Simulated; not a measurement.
**Ligand exchange: C2H9FSi2 + C2H3B → C2H10Si2 + C2H2BF**

Species: C2H9FSi2 `F[SiH2]CC[SiH3]`, singlet; C2H3B `BC#C`, singlet; C2H10Si2 `[SiH3]CC[SiH3]`, singlet; C2H2BF `C#CBF`, singlet. The partners trade F for H: Si–F and B–H bonds give way to Si–H and B–F.

Shapes, held fixed at every level: PBE0-D4/def2-TZVP. Flexible molecules stand in one conformer, not always the lowest. Programs: an electronic-structure code. Electronic energies: no zero-point or thermal term.

```tsv
level	kind	ΔE (kJ/mol)	less CCSD(T)/CBS estimate
PBE-D4/def2-TZVPP	GGA	-15.1	-9.1
PBE0-D4/def2-TZVPP	global hybrid	-12.0	-6.0
wB97M-V/def2-TZVPP	range-separated hybrid	-8.2	-2.2
wB97X-V/def2-TZVPP	range-separated hybrid	-7.9	-1.9
B2PLYP/def2-TZVPP	double hybrid	-9.3	-3.3
MP2/def2-TZVPP	perturbation theory	-8.9	-2.9
CCSD/def2-TZVPP	coupled cluster or CI	-9.9	-3.9
CCSD(T)/CBS estimate	coupled cluster or CI	-6.0	0.0
```

The highest level, CCSD(T)/CBS estimate, gives ΔE = -6.0 kJ/mol; the levels span -15.1 to -6.0. The column of differences is taken from that level and isn't an error. No measured value is set beside it here. The CBS estimate extrapolates MP2 from def2-TZVPP and def2-QZVPP and adds CCSD(T) − MP2 in the triple-zeta set, cores frozen.

Timing: 26 of the runs behind this (inputs of 6 to 14 atoms) took 1.2 s to 2.9 min of wall time each (median 4.6 s), on 2 to 4 threads of AMD EPYC 7B13 or AMD EPYC 9R45 (where recorded). Some hosts were shared, and the program was a development build.
